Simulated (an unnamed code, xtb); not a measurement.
# Relative energy of two structures of CH4SiSn+

Structure a is a doublet given by its coordinates and structure b is a doublet given by its coordinates. Both are isolated ions in the gas phase, relaxed with B3LYP-D3(BJ)/def2-SVP.

a (Å):

```yaml
atoms:
  - { symbol: C, position_ang: [-0.4548, -0.8238, 0.7128] }
  - { symbol: Si, position_ang: [0.5638, -0.5235, -0.7383] }
  - { symbol: Sn, position_ang: [-0.6035, 1.4705, 1.2367] }
  - { symbol: H, position_ang: [-1.4896, -1.1650, 0.5573] }
  - { symbol: H, position_ang: [0.0154, -1.3023, 1.5853] }
  - { symbol: H, position_ang: [2.0338, -0.4480, -0.6153] }
  - { symbol: H, position_ang: [-0.0645, -0.2573, -2.0482] }
```

Close contacts (Å): C1–Si2 1.80, C1–Sn3 2.36, Si2–Sn3 3.04, C1–H4 1.10, C1–H5 1.10, Si2–H6 1.48, Si2–H7 1.48.

b (Å):

| atom | x (Å) | y (Å) | z (Å) |
| --- | --- | --- | --- |
| C | -0.6363 | -2.5846 | -0.7220 |
| Si | -0.3795 | 1.9314 | 0.3057 |
| Sn | -0.2035 | -0.5552 | -0.0928 |
| H | -1.0832 | -2.5373 | -1.7267 |
| H | 0.3150 | -3.1378 | -0.7463 |
| H | -1.3325 | -3.0329 | 0.0023 |
| H | -1.6154 | 1.1857 | -0.4022 |

Close contacts (Å): C1–Sn3 2.17, Si2–Sn3 2.52, C1–H4 1.10, C1–H5 1.10, C1–H6 1.10, Si2–H7 1.61, Sn3–H7 2.26.

Quicker runs give these differences E(b) − E(a): GFN2-xTB −12.4 kcal/mol; HF/STO-3G +10.6 kcal/mol (at GFN2-xTB geometries); r2SCAN-D4/def2-SVP +26.8 kcal/mol (at GFN2-xTB geometries).

**Question.** Which of the two would you expect CCSD(T)/def2-SVP + ΔMP2/def2-TZVPP electronic energies to favour?

**Answer.** Structure a; the calculation gives E(b) − E(a) = +20.1 kcal/mol.

How the difference moves with the method:

```csv
level,geometry,E(b) − E(a) (kcal/mol),departure from the last row (kcal/mol),"job, with rough time for the two"
GFN2-xTB,GFN2-xTB,−12.4,−32.5,optimisation
HF/STO-3G,GFN2-xTB,+10.6,−9.5,"single point, 8.3 s"
r2SCAN-D4/def2-SVP,GFN2-xTB,+26.8,+6.7,"single point, 9.3 s"
B3LYP-D3(BJ)/def2-SVP,B3LYP-D3(BJ)/def2-SVP,+21.7,+1.6,"optimisation, 1.9 min"
HF/def2-SVP,B3LYP-D3(BJ)/def2-SVP,+28.7,+8.6,part of the CCSD(T) run
MP2/def2-SVP,B3LYP-D3(BJ)/def2-SVP,+22.8,+2.7,part of the CCSD(T) run
CCSD(T)/def2-SVP,B3LYP-D3(BJ)/def2-SVP,+20.1,0.0,single point
CCSD(T)/def2-SVP + ΔMP2/def2-TZVPP,B3LYP-D3(BJ)/def2-SVP,+20.1,,"single point, 71 s"
```

GFN2-xTB puts the two in the other order. The largest departure from CCSD(T)/def2-SVP + ΔMP2/def2-TZVPP is that of GFN2-xTB, 32.5 kcal/mol. The last row adds to CCSD(T) the change of the MP2 difference between the two basis sets, here 0.0 kcal/mol.

With harmonic frequencies from B3LYP-D3(BJ)/def2-SVP (ideal gas, rigid rotor, one conformer each, 298.15 K, 1 atm): on the last row, ΔE + ΔZPE = +20.4 kcal/mol. A mode under 50 cm⁻¹ makes harmonic enthalpies and free energies unreliable, so none is given.

Open shells are spin-unrestricted. The correlated steps freeze 10 core orbitals; the filled d shell of Sn is correlated, in a basis made for valence electrons. Atoms past krypton carry core potentials in the def2 sets, other sets are all-electron and non-relativistic, and no spin–orbit term is included. Run with the unnamed code, xtb 6.7.1; the last row on 1 thread of Arm Neoverse V2 on a shared host.
